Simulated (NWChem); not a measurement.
```json
[
 {"": "A", "SMILES": "O=C[Si](O)(F)F", "formula": "CH2F2O2Si", "geometry optimised at": "PBE0/def2-SVP"},
 {"": "B", "SMILES": "O[SiH2]/C=C/F", "formula": "C2H5FOSi", "geometry optimised at": "B3LYP/6-31G* (spherical d)"},
 {"": "C", "SMILES": "FC[SiH2]C=O", "formula": "C2H5FOSi", "geometry optimised at": "B3LYP/6-31G* (spherical d)"},
 {"": "D", "SMILES": "C(C#N)CO", "formula": "C3H5NO", "geometry optimised at": "B3LYP/6-31G* (spherical d)"}
]
```

Question: Rank by dipole moment, lowest first, as NWChem gives it at M06-2X/def2-TZVP. Flexible species stand in one conformer each, which need not be the lowest.

Answer: B (1.24 D), A (1.52 D), C (2.73 D), D (3.51 D)
